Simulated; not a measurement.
Reaction (redistribution): `CC[SiH]([SiH3])Cl` + `O=[CH][GeH2][Cl]` → `O=C[SiH]([SiH3])Cl` + `C[CH2][GeH2][Cl]`

Calculated with an electronic-structure code (gas phase, PBE0-D4/def2-TZVP geometries, no zero-point term in ΔE). CBS: MP2 limit from def2 TZ/QZ plus the TZ coupled-cluster correction, frozen cores. Functionals use def2-TZVPP. B3LYP here is the variant with VWN-RPA as its local correlation; programs differ in this. For Ge outer-core shells are correlated without core-valence functions, which leaves a few kJ/mol of doubt a bond. Scalar relativity is left out up to krypton. Each species was taken in one conformer, which may not be the lowest.

```json
{"level": "PBE-D4", "ΔE (kJ/mol)": "4.1", "difference from CCSD(T)/CBS": "5.9"}
{"level": "B3LYP-D4", "ΔE (kJ/mol)": "3.1", "difference from CCSD(T)/CBS": "4.9"}
{"level": "ωB97M-V", "ΔE (kJ/mol)": "2.6", "difference from CCSD(T)/CBS": "4.4"}
{"level": "B2PLYP", "ΔE (kJ/mol)": "1.5", "difference from CCSD(T)/CBS": "3.3"}
{"level": "PBE", "ΔE (kJ/mol)": "3.7", "difference from CCSD(T)/CBS": "5.5"}
{"level": "r2SCAN", "ΔE (kJ/mol)": "3.4", "difference from CCSD(T)/CBS": "5.2"}
{"level": "PBE0", "ΔE (kJ/mol)": "2.9", "difference from CCSD(T)/CBS": "4.7"}
{"level": "HF/def2-TZVPP", "ΔE (kJ/mol)": "-0.1", "difference from CCSD(T)/CBS": "1.7"}
{"level": "MP2/def2-TZVPP", "ΔE (kJ/mol)": "-0.1", "difference from CCSD(T)/CBS": "1.7"}
{"level": "SCS-MP2/def2-TZVPP", "ΔE (kJ/mol)": "-0.3", "difference from CCSD(T)/CBS": "1.5"}
{"level": "CCSD/def2-TZVPP", "ΔE (kJ/mol)": "0.2", "difference from CCSD(T)/CBS": "2.0"}
{"level": "HF/def2-QZVPP", "ΔE (kJ/mol)": "0.1", "difference from CCSD(T)/CBS": "1.9"}
{"level": "MP2/def2-QZVPP", "ΔE (kJ/mol)": "-1.2", "difference from CCSD(T)/CBS": "0.6"}
{"level": "SCS-MP2/def2-QZVPP", "ΔE (kJ/mol)": "-1.3", "difference from CCSD(T)/CBS": "0.5"}
{"level": "HF/CBS(def2)", "ΔE (kJ/mol)": "0.2", "difference from CCSD(T)/CBS": "2.0"}
{"level": "CCSD/CBS(def2)", "ΔE (kJ/mol)": "-2.0", "difference from CCSD(T)/CBS": "-0.2"}
{"level": "CCSD(T)/CBS", "ΔE (kJ/mol)": "-1.8", "difference from CCSD(T)/CBS": "0"}
```

Largest T1 diagnostic among the species: 0.014.

CCSD(T)/CBS has its own doubt, a few kJ/mol and more with outer-core shells, so smaller differences from it don't rank the levels.

Wall times of runs on species here (7 to 14 atoms): PBE-D4/def2-TZVPP single point (4 runs), 2.2 to 3.8 s each on 2 to 4 threads, plus one NVIDIA H100 GPU for one of the runs; B97M-V/def2-TZVPP single point (2 runs), 8.5 to 12 s each on 2 to 4 threads; MP2/def2-QZVPP single point (4 runs), 6 to 22 s each on 2 to 4 threads, plus one NVIDIA H100 GPU for one of the runs; PBE0-D4/def2-TZVP vibrational analysis (2 runs), 2.1 to 2.3 min each on 2 to 4 threads. They ran on AMD EPYC 7R13 or Arm Neoverse V2 (where recorded). Some hosts and some GPUs were shared, and the program was a development build.
